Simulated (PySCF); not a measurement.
Species: C₆H₄BrNO₂.
Structure used (PBE0-D3(BJ)/def2-SVP), in Å, numbered top down from 1:
```
atom  x, y, z in Å
O1    -3.3851    0.7458    0.4658
N2    -2.8133   -0.2968    0.2395
O3    -3.3512   -1.3701    0.0833
C4    -1.3490   -0.2566    0.1473
C5    -0.6933    0.9538    0.3473
C6     0.6933    0.9916    0.2575
C7     1.3935   -0.1818   -0.0318
Br8    3.2688   -0.1302   -0.1574
C9     0.7264   -1.3926   -0.2310
C10   -0.6600   -1.4305   -0.1394
H11   -1.2785    1.8463    0.5691
H12    1.2326    1.9273    0.4105
H13    1.2912   -2.2981   -0.4564
H14   -1.2199   -2.3541   -0.2865
```

Computed with TDDFT wB97X-D/def2-SVPD, vertical, gas phase, core orbitals frozen in the response in PySCF 2.14.0, density-fitted response routines. Relativistic effects, spin–orbit coupling among them, are left out although an element past zinc is present.

Transition dipole moments from the ground state, in atomic units and in the frame of the coordinates above (overall signs are arbitrary), for the states with f of 0.002 or more among the lowest 5:

```json
{"state": "S3", "E (eV)": "4.896", "μx": "1.732", "μy": "0.045", "μz": "-0.113"}
{"state": "S4", "E (eV)": "4.906", "μx": "-0.009", "μy": "-0.317", "μz": "-0.065"}
{"state": "S5", "E (eV)": "5.983", "μx": "0.007", "μy": "-0.502", "μz": "-0.111"}
```

**Question.** What oscillator strength does each state have?

**Answer.** f = (2/3) ΔE |μ|² with ΔE in hartree (27.2114 eV).

```json
{"state": "S3", "|μ|² (au)": "3.014", "|μ| (D)": "4.41", "f": "0.362"}
{"state": "S4", "|μ|² (au)": "0.105", "|μ| (D)": "0.82", "f": "0.013"}
{"state": "S5", "|μ|² (au)": "0.264", "|μ| (D)": "1.31", "f": "0.039"}
```

**Question.** The point group is C2v. Which irreducible representation does each state belong to?

**Answer.** Polarised along the twofold axis, so A1: S3. Polarised across the twofold axis, so B1 or B2: S4 and S5. Which of B1 and B2 hangs on the choice of axes; all of these are parallel and share one label.

**Question.** All atoms lie in one plane. Which transitions are polarised in it and which across it?

**Answer.** In the plane: S3, S4 and S5. No state is polarised perpendicular to it. In-plane polarisation joins two orbitals of the same parity under reflection in the plane (π with π, or σ with σ, in-plane lone pairs counted as σ); perpendicular polarisation joins orbitals of opposite parity.

**Question.** Which bond between heavy atoms lies closest to the direction of the S3 transition dipole?

**Answer.** C5–C6, C9–C10, C7–Br8 and N2–C4, at 0° from it; next C6–C7, C7–C9, C4–C10 and C4–C5 at 61°.

**Question.** What angle do the transition dipoles of S3 and S5 make?

**Answer.** |cos θ| = |μa·μb| / (|μa| |μb|) = 0.00, so θ ≈ 90° (taken between 0 and 90°, since the signs are arbitrary).

**Question.** How is the summed strength of these states shared among x, y and z?

**Answer.** (2/3) Σ ΔE μα² gives 0.360 for x, 0.049 for y and 0.004 for z, 0.413 in all.

**Question.** What peak molar absorption coefficient would the strongest computed level give as a lone Gaussian band 0.5 eV wide at half height?

**Answer.** ε(max) = 2.175×10⁸ f / FWHM, with the width in cm⁻¹. S3: 2.175×10⁸ × 0.3615 / 4033 ≈ 19000 L mol⁻¹ cm⁻¹.

The TDDFT wB97X-D/def2-SVPD run behind this (14 atoms in its input) took 67 s of wall time on one thread of Intel Xeon 6975P-C, with a peak memory of 1.4 GiB. The host was shared with other jobs, which can slow a run.
